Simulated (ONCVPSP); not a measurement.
**vanadium (V): ONCV pseudisation with LDA (Perdew-Wang 92), scalar-relativistic reference atom.**

V, optimised norm-conserving Vanderbilt (ONCV), made with ONCVPSP 4.0.1 (LDA (Perdew-Wang 92), scalar-relativistic). Core [Ne] 3s2, reference 3p6 3d4 4s1. Waves: 4s: rc 2.10 bohr, ncon 4, nbas 8, qcut 3.8 1/bohr, 2 projectors, debl 1.1 Ha; 3p: rc 1.35 bohr, ncon 4, nbas 7, qcut 11.9 1/bohr, 2 projectors, debl 0.6 Ha; 3d: rc 1.50 bohr, ncon 4, nbas 8, qcut 8.9 1/bohr, 1 projector. Local part: polynomial inside 1.35 bohr (lpopt 5, dvloc0 6 Ha). Core correction: Teter function, fcfact 3, rcfact 1.55.

(1) Does this generation succeed?

Results:

(1) No. ONCVPSP 4.0.1 stopped with "optimize: ERROR ps0norm > uunorm, code will stop": the continuity conditions at rc already need more norm inside rc than the all-electron wave has, so norm conservation cannot be met. It happened in the s channel.

Run time: the ONCVPSP run behind this lasted 0.36 s of wall time on one thread (processor not recorded). Command: `oncvpsp.x < V.dat > V.out`.
